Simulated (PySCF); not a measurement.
CH4N, charge -1, singlet, at a GFN2-xTB geometry (a state made from the parent by changing its charge); MP2/aug-cc-pVDZ (PySCF).

Here is a job for PySCF.
```python
from pyscf import gto, scf, mp

mol = gto.M(
    atom='''
C    -0.550091    0.137631    0.116936
N     0.705914   -0.290934   -0.231033
H    -0.839224    0.171356    1.261819
H    -1.307578   -0.532881   -0.331230
H    -0.891479    1.218334   -0.216274
H     1.397430    0.353939    0.201303
''',
    basis='aug-cc-pvdz',
    charge=-1,
    spin=0,
    verbose=4,
)

mf = scf.RHF(mol)
mf.kernel()

pt = mp.MP2(mf, frozen=2)
pt.kernel()
print('E(MP2) = %.10f' % pt.e_tot)
```

What the program printed (banner, timings and long lists left out):

```
PySCF version 2.14.0

[INPUT] verbose = 4
[INPUT] num. atoms = 6
[INPUT] num. electrons = 18
[INPUT] charge = -1
[INPUT] spin (= nelec alpha-beta = 2S) = 0
[INPUT] symmetry False subgroup None
[INPUT] Mole.unit = angstrom
[INPUT] Symbol           X                Y                Z      unit          X                Y                Z       unit  Magmom
[INPUT]  1 C     -0.550091000000   0.137631000000   0.116936000000 AA   -1.039521333588   0.260084896250   0.220977014102 Bohr   0.0
[INPUT]  2 N      0.705914000000  -0.290934000000  -0.231033000000 AA    1.333984127496  -0.549785580324  -0.436589095737 Bohr   0.0
[INPUT]  3 H     -0.839224000000   0.171356000000   1.261819000000 AA   -1.585903517162   0.323815909801   2.384492328773 Bohr   0.0
[INPUT]  4 H     -1.307578000000  -0.532881000000  -0.331230000000 AA   -2.470964306507  -1.006999146984  -0.625933984240 Bohr   0.0
[INPUT]  5 H     -0.891479000000   1.218334000000  -0.216274000000 AA   -1.684651155801   2.302317588246  -0.408698627864 Bohr   0.0
[INPUT]  6 H      1.397430000000   0.353939000000   0.201303000000 AA    2.640759978251   0.668847774802   0.380407538053 Bohr   0.0

nuclear repulsion = 36.3097599431446
number of shells = 36
number of NR pGTOs = 114
number of NR cGTOs = 82
basis = aug-cc-pvdz
ecp = {}

******** <class 'pyscf.scf.hf.RHF'> ********
method = RHF
initial guess = minao
damping factor = 0
level_shift factor = 0
DIIS = <class 'pyscf.scf.diis.CDIIS'>
diis_start_cycle = 1
diis_space = 8
diis_damp = 0
SCF conv_tol = 1e-09
SCF conv_tol_grad = None
SCF max_cycles = 50
direct_scf = True
direct_scf_tol = 1e-13
Set gradient conv threshold to 3.16228e-05
Initial guess from minao.
init E= -94.4879163965349
  HOMO = -0.189037799835103  LUMO = 0.0299349421771598  gap/eV = 5.95855
cycle= 1 E= -94.4889584241444  delta_E= -0.00104  |g|= 0.484  |ddm|= 2.48
  HOMO = 0.0566993297097147  LUMO = 0.155910151816189  gap/eV = 2.69966
cycle= 2 E= -94.5252767286952  delta_E= -0.0363  |g|= 0.363  |ddm|= 1.15
  HOMO = -0.0436159698603191  LUMO = 0.15863164859212  gap/eV = 5.50344
cycle= 3 E= -94.5555769619259  delta_E= -0.0303  |g|= 0.032  |ddm|= 0.423
  HOMO = -0.044681041550795  LUMO = 0.15904280208739  gap/eV = 5.54361
cycle= 4 E= -94.5561106058738  delta_E= -0.000534  |g|= 0.00806  |ddm|= 0.0788
  HOMO = -0.0460398666945445  LUMO = 0.158779051489028  gap/eV = 5.57341
cycle= 5 E= -94.5561498032302  delta_E= -3.92e-05  |g|= 0.00289  |ddm|= 0.0193
  HOMO = -0.0454301034695193  LUMO = 0.15871931738289  gap/eV = 5.55519
cycle= 6 E= -94.5561556997944  delta_E= -5.9e-06  |g|= 0.000901  |ddm|= 0.00864
  HOMO = -0.0453471439343485  LUMO = 0.158695826174193  gap/eV = 5.55229
cycle= 7 E= -94.5561568294613  delta_E= -1.13e-06  |g|= 0.000305  |ddm|= 0.00506
  HOMO = -0.0453444234329425  LUMO = 0.158691593750317  gap/eV = 5.55210
cycle= 8 E= -94.5561569643632  delta_E= -1.35e-07  |g|= 9.14e-05  |ddm|= 0.00226
  HOMO = -0.0453348375709184  LUMO = 0.15868965196369  gap/eV = 5.55179
cycle= 9 E= -94.5561569773855  delta_E= -1.3e-08  |g|= 2.39e-05  |ddm|= 0.000889
  HOMO = -0.0453302534329061  LUMO = 0.158689542185549  gap/eV = 5.55166
cycle= 10 E= -94.5561569782825  delta_E= -8.97e-10  |g|= 5.05e-06  |ddm|= 0.000292
  HOMO = -0.0453296103905738  LUMO = 0.158689529849035  gap/eV = 5.55164
Extra cycle  E= -94.5561569783109  delta_E= -2.84e-11  |g|= 2.55e-06  |ddm|= 4.03e-05
converged SCF energy = -94.5561569783109

******** <class 'pyscf.mp.mp2.RMP2'> ********
nocc = 7, nmo = 80
frozen orbitals 2
E(RMP2) = -94.9193887321043  E_corr = -0.363231753793466
E(SCS-RMP2) = -94.9162557862953  E_corr = -0.360098807984462
E_corr(same-spin) = -0.0874376498858047
E_corr(oppo-spin) = -0.275794103907661
E(MP2) = -94.9193887321
```
